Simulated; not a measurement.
Fl0.25+, 113.75 electrons, occupied as [Rn] 5f14 6d10 7s1.75 7p2 (fractional occupations, a model configuration). All-electron calculation, scalar-relativistic Kohn-Sham, PBE, spin-unpolarised, spherical densities, point nucleus. Program: a radial shooting solver on a logarithmic mesh with Libxc functionals.

Normalised radial functions P(r) = r R(r), r in bohr:

r	5d
0.00136	0.0002
0.002216	0.0007
0.003581	0.0025
0.005833	0.0085
0.009427	0.0275
0.01536	0.0850
0.02482	0.2275
0.04043	0.4921
0.06534	0.6792
0.1064	0.2003
0.172	-0.8190
0.2802	-0.3227
0.4565	1.4135
0.7377	1.1212
1.202	0.1954
1.942	0.0067
3.164	0.0000
5.113	0.0000
8.329	0.0000

5d: eigenvalue -312.02 eV, 2 radial nodes at r = 0.117, 0.306 bohr, <r> = 0.572 bohr, 90 % of the charge inside 0.822 bohr.

Time and hardware: the calculation behind this needed 0.23 s on one thread (processor not recorded).
